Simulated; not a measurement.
Computed order of ionisation of roentgenium. At each step one electron was removed from each of the four highest sub-shells of the ion before, moves of one valence electron (up to charge 6) and the configuration listed by NIST were tried, and the lowest configuration was kept. Calculated with a radial shooting solver on a logarithmic mesh with Libxc functionals: scalar-relativistic Kohn-Sham, BLYP, spin-polarised, spherical densities, finite nucleus; Fermi nuclear charge, rms radius of each element as measured or else 0.836 A^(1/3) + 0.57 fm. Open shells are filled with parallel spins first.

species  lowest configuration found  margin to the next tried (eV)  IE (eV)
Rg                [Rn] 5f14 6d9 7s2                          1.780   11.713
Rg+               [Rn] 5f14 6d8 7s2                          0.746   21.496
Rg2+              [Rn] 5f14 6d8 7s1                          0.507   31.840
Rg3+              [Rn] 5f14 6d7 7s1                          0.035   42.817
Rg4+                  [Rn] 5f14 6d7                          0.937   55.299
Rg5+                  [Rn] 5f14 6d6                          2.013   68.455
Rg6+                  [Rn] 5f14 6d5                          7.153   85.922
Rg7+                  [Rn] 5f14 6d4                         53.416   100.55
Rg8+                  [Rn] 5f14 6d3                         55.180   115.60
Rg9+                  [Rn] 5f14 6d2                         57.057   131.03
Rg10+                 [Rn] 5f14 6d1                         59.065   146.77
Rg11+                     [Rn] 5f14                         61.238   226.39
Rg12+                 [Hg] 5f14 6p5                         18.970   245.88
Rg13+                 [Hg] 5f14 6p4                         21.828   265.59

Open shells are spherical and high-spin; term and fine-structure splittings are not resolved. Spin-orbit splitting is averaged out at the scalar-relativistic level.

Cost: 15 timed runs behind this took 0.26 to 0.3 s of wall time each (median 0.29 s), on one thread (processor not recorded).
